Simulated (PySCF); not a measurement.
**Finite-field polarisability of P²⁺ (phosphorus, charge +2)**

[Ne] 3s2 3p1, 2P determinant. Calculation: PySCF 2.14, in aug-cc-pVTZ-DK; scalar relativity by spin-free X2C-1e. Frozen: [Ne]. Energy changes in a uniform field (μhartree):

```csv
axis,F (au),HF,MP2,CCSD,CCSD(T)
x,0.0045,-98.181,-95.248,-94.155,-94.062
x,0.009,-392.746,-381.021,-376.647,-376.276
y,0.0047,-99.699,-97.156,-95.524,-95.478
y,0.0094,-398.884,-388.720,-382.191,-382.009
```

By symmetry the remaining axis equals x.

(1) Derive α along x at CCSD(T) from the two fields.

(2) And the mean polarisability at each level?

Results:

(1) With ΔE = −αF²/2 − γF⁴/24, α = −(16 ΔE(F) − ΔE(2F))/(6F²) = 9.290 bohr³.

(2) The components xx, yy, zz at CCSD(T) are 9.290, 8.644, 9.290, the third axis being equal by symmetry to one of the two computed. Means: HF 9.473, MP2 9.203, CCSD 9.082, CCSD(T) 9.075 bohr³.
